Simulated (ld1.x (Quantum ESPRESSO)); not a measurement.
scandium: PAW pseudisation with Wu–Cohen, scalar-relativistic reference atom.

Input for ld1.x (Quantum ESPRESSO) 7.5:

```
&input
   title='Sc', zed=21., rel=1, dft='WC', iswitch=3,
   config='[Ar] 3d1 4s1.5 4p0',
   nld=3, rlderiv=3.05, eminld=-6.0, emaxld=5.0, deld=0.02
 /
 &inputp
   pseudotype=3, lpaw=.true., tm=.true., lloc=-2, rcloc=2.20,
   nlcc=.true., new_core_ps=.true., rcore=1.40,
   which_augfun='PSQ', rmatch_augfun=1.65,
   file_pseudopw='Sc.UPF', file_wfcaegen='ae.wfc', file_wfcncgen='nc.wfc', file_beta='beta', file_chi='chi', file_wfcusgen='us.wfc'
 /
6
3S  1  0   2.00   0.00  1.75  2.00  0.0
4S  2  0   1.50   0.00  1.75  2.00  0.0
3P  2  1   6.00   0.00  2.25  2.45  0.0
4P  3  1   0.00   0.00  2.25  2.45  0.0
3D  3  2   1.00   0.00  2.60  2.80  0.0
3D  3  2   0.00   1.05  2.60  2.80  0.0
 &test
   configts(1)='3s2 3p6 3d1 4s1.5 4p0'
 /
```

Command:

```bash
ld1.x < Sc.in > Sc.out
```

Output (shortened: banner, matrices, multipoles, cross overlaps and the repeated all-electron block are left out):

```
Program LD1 v.7.5
     --------------------------- All-electron run ----------------------------

     Sc
     scalar relativistic calculation

     atomic number is 21.00
     dft =WC   lsd =0 sic =0 latt =0  beta=0.20 tr2=1.0E-14
     Exchange-correlation= WC
                           (   1   4  11   4   0   0   0)
     mesh =1173 r(mesh) = 100.03074 a.u. xmin = -7.00 dx = 0.01250
     1 Ry =  13.60569312 eV, c = 137.03599908

     n l     nl                  e(Ry)          e(Ha)          e(eV)
     1 0     1S 1( 2.00)      -323.3117      -161.6558     -4398.8795
     2 0     2S 1( 2.00)       -35.0803       -17.5401      -477.2917
     2 1     2P 1( 6.00)       -28.7823       -14.3912      -391.6038
     3 0     3S 1( 2.00)        -4.2797        -2.1399       -58.2286
     3 1     3P 1( 6.00)        -2.7124        -1.3562       -36.9038
     3 2     3D 1( 1.00)        -0.4751        -0.2376        -6.4642
     4 0     4S 1( 1.50)        -0.5059        -0.2530        -6.8836
     4 1     4P 1( 0.00)        -0.2779        -0.1389        -3.7804

     final scf error:  7.8E-15 reached in  30 iterations

     Etot =   -1527.219051 Ry,    -763.609526 Ha,  -20778.873745 eV

     Ekin =    1538.820550 Ry,     769.410275 Ha,   20936.720175 eV
     Encl =   -3624.104994 Ry,   -1812.052497 Ha,  -49308.460400 eV
     Eh   =     634.957842 Ry,     317.478921 Ha,    8639.041549 eV
     Exc  =     -76.892449 Ry,     -38.446225 Ha,   -1046.175069 eV

     normalization and overlap integrals

     s(1S/1S) =  1.000000  <r> =   0.0731  <r2> =    0.0072  r(max) =   0.0476
     s(2S/2S) =  1.000000  <r> =   0.3438  <r2> =    0.1399  r(max) =   0.2845
     s(2P/2P) =  1.000000  <r> =   0.3078  <r2> =    0.1171  r(max) =   0.2329
     s(3S/3S) =  1.000000  <r> =   1.0754  <r2> =    1.3348  r(max) =   0.9213
     s(3P/3P) =  1.000000  <r> =   1.1683  <r2> =    1.6099  r(max) =   0.9685
     s(3D/3D) =  1.000000  <r> =   1.7748  <r2> =    4.2190  r(max) =   1.0974
     s(4S/4S) =  1.000000  <r> =   3.5129  <r2> =   14.0689  r(max) =   3.0207
     s(4P/4P) =  1.000000  <r> =   4.4543  <r2> =   22.8285  r(max) =   3.7359

     ------------------------ End of All-electron run ------------------------

     --------------------- Generating PAW atomic setup --------------------

      Generating local potential from pseudized AE potential:
      Matching radius rcloc =   2.2000
      Enforcing V''(0)=0 (lloc=-2)

      Local pseudo, rcloc= 2.183 Estimated cut-off energy=     6.89 Ry

      Computing core charge for nlcc:

       r > 1.41 : true rho core
      Core charge pseudized with two Bessel functions
      Integrated core pseudo-charge :   0.03
      Wfc-us  3S rcutus= 2.025  Estimated cut-off energy=    13.61 Ry
      Wfc-us  4S rcutus= 2.025  Estimated cut-off energy=    28.18 Ry
      Wfc-us  3P rcutus= 2.473  Estimated cut-off energy=    14.32 Ry
      Wfc-us  4P rcutus= 2.473  Estimated cut-off energy=    27.24 Ry
      Wfc-us  3D rcutus= 2.802  Estimated cut-off energy=    14.84 Ry
      Wfc-us  3D rcutus= 2.802  Estimated cut-off energy=    13.43 Ry

     Required augmentation: PSQ   radius:    1.650000

     Q pseudized with Bessel functions
     Expected ecutrho=     170.4754 due to l1=  2   l2=  2

     Estimated PAW energy = -155.709880 Ryd

     ------------------- End of pseudopotential generation -------------------

     Computing logarithmic derivative in   3.03966
     Computing logarithmic derivative in   3.03966
     Computing the partial wave expansion
     R is outside the sphere for l=    0 j= 0.00
     R is outside the sphere for l=    0 j= 0.00
     R is outside the sphere for l=    1 j= 0.00
     R is outside the sphere for l=    1 j= 0.00
     R is outside the sphere for l=    2 j= 0.00
     R is outside the sphere for l=    2 j= 0.00

     ---------------------- Testing the pseudopotential ----------------------

     Sc
     scalar relativistic calculation

     atomic number is 21.00   valence charge is 11.00
     dft = SLA  PW   WCX  PBC   lsd =0 sic =0 latt =0  beta=0.20 tr2=1.0E-14
     mesh =1173 r(mesh) = 100.03074 xmin = -7.00 dx = 0.01250

     n l     nl             e AE (Ry)        e PS (Ry)    De AE-PS (Ry)
     1 0     3S   1( 2.00)       -4.27973       -4.27970       -0.00003
     2 1     3P   1( 6.00)       -2.71238       -2.71236       -0.00002
     3 2     3D   1( 1.00)       -0.47511       -0.47510       -0.00002
     2 0     4S   1( 1.50)       -0.50594       -0.50593       -0.00000
     3 1     4P   1( 0.00)       -0.27786       -0.27785       -0.00001

     eps = 8.7E-15  iter =  5

     Etot =   -1527.219051 Ry,    -763.609526 Ha,  -20778.873745 eV
     Etotps =  -155.709878 Ry,     -77.854939 Ha,   -2118.540814 eV

     Ekin =     111.627748 Ry,      55.813874 Ha,    1518.772887 eV
     Encl =    -261.050367 Ry,    -130.525184 Ha,   -3551.771190 eV
     Ehrt =      70.605243 Ry,      35.302621 Ha,     960.633264 eV
     Ecxc =     -76.892501 Ry,     -38.446251 Ha,   -1046.175776 eV
     (Ecc =      -0.013249 Ry,      -0.006624 Ha,      -0.180256 eV)

     ---------------------- End of pseudopotential test ----------------------
```

Generation and configuration tests took about 1.2 s on one core of a shared server CPU.
